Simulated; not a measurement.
The numbers below are computed, except where a source is named.
Species: Po+. Configuration: [Xe] 4f14 5d9.5 6s2 6p3 5f0.5 (fractional occupations, a model configuration). Code: a radial shooting solver on a logarithmic mesh with Libxc functionals. Model: scalar-relativistic Kohn-Sham, PBE, spin-unpolarised, spherical densities, finite nucleus; Fermi nuclear charge, rms radius 5.5628 fm.

X-ray form factor f0, the Fourier transform of the density (f0(0) = 83):

sin(theta)/lambda (1/angstrom)  f0 (electrons)
0.05                                    81.515
0.1                                     78.645
0.15                                    74.864
0.2                                     70.783
0.25                                    66.794
0.3                                     63.034
0.4                                     56.246
0.5                                     50.366
0.6                                     45.337
0.8                                     37.384
1                                       31.282
1.25                                    25.263
1.5                                     20.784
2                                       15.633

Run time: the run behind this took 0.26 s (wall time) on one thread of Arm Neoverse N1. The host was shared with other jobs, which can slow a run.
